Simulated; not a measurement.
`C[O][Bi]([CH3])[F]` + H–F → `C[O][Bi]([F])[F]` + CH₄ at 298.15 K and 1 bar (ligand exchange at a Bi–C bond).

Isolated molecules relaxed with PBE0-D4/def2-TZVP; ΔE leaves out vibrations. CBS: MP2 limit from def2 TZ/QZ plus the TZ coupled-cluster correction, frozen cores. This one scheme is used for every species. def2 core potentials past Kr. For Bi outer-core shells are correlated without core-valence functions, which leaves a few kJ/mol of doubt a bond. Each species was taken in one conformer, which may not be the lowest.

```csv
species,CCSD(T)/CBS energy (Eh),H − E (kJ/mol),S (J/(mol·K))
`C[O][Bi]([CH3])[F]`,-468.87992,231.1,403.2
H–F,-100.39570,33.5,173.6
`C[O][Bi]([F])[F]`,-528.85120,139.8,375.9
CH₄,-40.46206,127.4,186.2
```

H − E and S are ideal-gas, rigid-rotor, harmonic terms from PBE0-D4/def2-TZVP, for one conformer and one mirror image of each species. 1 Eh = 2625.50 kJ/mol, R = 8.31446 J/(mol·K).

Task: By hand: ΔE, ΔH, ΔS and ΔG.

Result: ΔE = (-528.85120) + (-40.46206) − (-468.87992) − (-100.39570) = -0.03764 Eh = -98.8 kJ/mol. Δ(H − E) = 139.8 + 127.4 − 231.1 − 33.5 = 2.6, so ΔH = -96.2 kJ/mol. ΔS = 375.9 + 186.2 − 403.2 − 173.6 = -14.7 J/(mol·K). ΔG = -96.2 − 298.15 × (-14.7)/1000 = -91.8 kJ/mol.

Task: By hand: the equilibrium constant, and the temperature at which ΔG would vanish if ΔH and ΔS stayed fixed.

Result: log₁₀ K = −ΔG/(RT ln 10) = 16.1. ΔG = 0 at ΔH/ΔS = 6544 K, far beyond where these terms or the molecules hold.

The number of gas molecules stays the same, so ΔS is small and ΔH decides. A doubt of 5 kJ/mol in ΔE shifts log₁₀ K by 0.9 here. Other conformers and mirror images would add mixing entropy, several J/(mol·K) or more a flexible species. Modes under 60 cm⁻¹, often nearly free rotors, make the harmonic entropy too high. These are equilibria of isolated gas molecules and say nothing of rates. Largest T1 diagnostic: 0.016 (customary marks: 0.02 for closed shells, 0.045 for open ones).

Wall-clock times of runs on species here (2 to 11 atoms): PBE0-D4/def2-TZVP relaxation (4 runs), 0.76 to 71 s each; PBE0-D4/def2-TZVP vibrational analysis (4 runs), 1.2 s to 2 min each. They ran on 2 to 4 threads of Arm Neoverse V1 or Intel Xeon 6975P-C (where recorded). Some hosts were shared, so the times are rough. The program was a development build.
